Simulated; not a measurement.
Stretching the Cd1–H2 bond in CdH3N (SMILES [NH2][CdH]) (multiplicity 1 held, fragments rigid). Energies count from the point at 1.656 Å.
Geometry at that point (charge 0, multiplicity 1):
```xyz
5

Cd    -0.19315    -0.04078    -0.22747
H     -1.20928    -0.23635    -1.52039
N      1.16168     0.26843     1.25041
H      1.49907    -0.57553     1.69862
H      0.84969     0.89031     1.98724
```

R- and RO- levels are restricted; in cc, def2 and unpolarised 6-31G sets they are followed outwards from rest. Active spaces are followed from a long bond inwards. Curves can end on different states.

Correlated levels freeze the cores.

Codes used: the program. Values without a source in brackets are computed. In def2 rows elements past Kr take small-core potentials, without spin–orbit coupling.

R-PBE/def2-TZVPP gives 4.199 eV for the energy at R = 5.299 Å.

Q: Where do these levels fall relative to PBE: R-r2SCAN/def2-TZVPP, R-wB97X-V/def2-TZVPP, R-MP2/def2-TZVPP, R-CCSD(T)/def2-TZVPP, SC-NEVPT2 on CASSCF(2,2)/def2-TZVPP, FIC-MRCISD+Q on CASSCF(2,2)/def2-TZVPP.

A: R-r2SCAN/def2-TZVPP 0.379; R-wB97X-V/def2-TZVPP 1.709; R-MP2/def2-TZVPP 0.670; R-CCSD(T)/def2-TZVPP -1.753; SC-NEVPT2 on CASSCF(2,2)/def2-TZVPP -1.093; FIC-MRCISD+Q on CASSCF(2,2)/def2-TZVPP -0.946 eV. 3 of 6 lie above PBE; the widest gap is to R-CCSD(T)/def2-TZVPP. At this length restricted CCSD(T) has broken down and falls well below both multireference levels: its value is a failure of the method, not the bond's true energy.

Doubts at one or more of the structures used: a restricted determinant that unrestricted orbitals would lower (R-PBE/def2-TZVPP, R-r2SCAN/def2-TZVPP, R-wB97X-V/def2-TZVPP, R-MP2/def2-TZVPP, R-CCSD(T)/def2-TZVPP); other coupled-cluster roots lie near (R-CCSD(T)/def2-TZVPP); T1 above 0.05 (R-CCSD(T)/def2-TZVPP).
